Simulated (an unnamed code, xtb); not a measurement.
**Two isomers of C4H3F3S**

We compare X, `C=CC(=S)C(F)(F)F`, a singlet, with Y, `CC(=C=S)C(F)(F)F`, a singlet. Both are isolated molecules in the gas phase, relaxed with PBE-D3(BJ)/def2-SVP, each in the lowest conformer that the search found.

Runs give these differences E(Y) − E(X): GFN2-xTB −6.6 kcal/mol; HF/STO-3G −12.1 kcal/mol (at GFN2-xTB geometries); r2SCAN-D4/def2-SVP −4.9 kcal/mol (at GFN2-xTB geometries).

Problem. Estimate E(Y) − E(X) at the level CCSD(T)/def2-SVP + ΔMP2/def2-TZVPP.

Solution. Calculated at CCSD(T)/def2-SVP + ΔMP2/def2-TZVPP: E(Y) − E(X) = −2.3 kcal/mol, so structure Y lies lower.

How the difference moves with the method:

| level | geometry | E(Y) − E(X) (kcal/mol) | departure from the last row (kcal/mol) | job, with rough time for the two |
| --- | --- | --- | --- | --- |
| GFN2-xTB | GFN2-xTB | −6.6 | −4.3 | optimisation |
| HF/STO-3G | GFN2-xTB | −12.1 | −9.8 | single point, 0.44 s |
| r2SCAN-D4/def2-SVP | GFN2-xTB | −4.9 | −2.6 | single point, 3.4 s |
| PBE-D3(BJ)/def2-SVP | PBE-D3(BJ)/def2-SVP | −4.4 | −2.1 | optimisation, 13 s |
| HF/def2-SVP | PBE-D3(BJ)/def2-SVP | −2.2 | +0.1 | part of the CCSD(T) run |
| MP2/def2-SVP | PBE-D3(BJ)/def2-SVP | −4.7 | −2.4 | part of the CCSD(T) run |
| CCSD(T)/def2-SVP | PBE-D3(BJ)/def2-SVP | −2.5 | −0.2 | single point |
| CCSD(T)/def2-SVP + ΔMP2/def2-TZVPP | PBE-D3(BJ)/def2-SVP | −2.3 |  | single point, 69 s |

As drawn, both hold the same kinds of bond in the same numbers. Structure X has 0 methyl groups, Y 1.

The levels shown agree on the order. The largest departure from CCSD(T)/def2-SVP + ΔMP2/def2-TZVPP is that of HF/STO-3G, 9.8 kcal/mol. The last row adds to CCSD(T) the change of the MP2 difference between the two basis sets, here +0.2 kcal/mol.

With thermal terms from frequencies at re-optimised GFN2-xTB minima (ideal gas, soft modes damped towards free rotors, one conformer each, 298.15 K, 1 atm): the zero-point term adds +0.1 kcal/mol; ΔH is −1.8 and ΔG −2.8 kcal/mol.

The correlated steps freeze 12 core orbitals. Programs: unnamed code, xtb 6.7.1; the last row on 4 threads of Arm Neoverse V1 on a shared host.

Wall-clock times with 11 atoms in the input: unnamed code (10 runs), 0.2 to 26 s each. They ran on 4 threads of Arm Neoverse V1. Each time covers all that its run computed. The machines were shared, and the unnamed code was a development build.
